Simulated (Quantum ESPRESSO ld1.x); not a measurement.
Q: No, configuration [Rn] 5f14 7s2. Method: scalar-relativistic Kohn-Sham, PBE, spin-unpolarised, spherical densities, point nucleus; computed with ld1.x of Quantum ESPRESSO 7.5. Some entries of the table are withheld. Estimate them.

| orbital | occ. | eigenvalue (hartree) | r(max) (bohr) |
|---|---|---|---|
| 1s | 2 | -5529.8644 | 0.006595 |
| 2s | 2 | -1077.3004 | 0.04071 |
| 2p | 6 | (1) | 0.03613 |
| 3s | 2 | (2) | 0.1163 |
| 3p | 6 | -220.1381 | 0.1221 |
| 3d | 10 | -176.6456 | 0.1004 |
| 4s | 2 | -75.4478 | 0.2580 |
| 4p | 6 | -55.8708 | 0.2815 |
| 4d | 10 | -39.2931 | 0.2840 |
| 4f | 14 | (3) | 0.2421 |
| 5s | 2 | -17.4131 | 0.5227 |
| 5p | 6 | -11.1106 | 0.5885 |
| 5d | 10 | -5.3839 | 0.6545 |
| 6s | 2 | -2.3522 | 1.094 |
| 6p | 6 | -0.9409 | 1.352 |
| 5f | 14 | -0.2124 | 0.7846 |
| 7s | 2 | -0.1517 | 3.106 |

A: 
(1) 2p eigenvalue (hartree): -854.5394
(2) 3s eigenvalue (hartree): -280.4642
(3) 4f eigenvalue (hartree): -22.7449

Timing: the calculation behind this took 0.83 s (wall time) on one thread (processor not recorded).
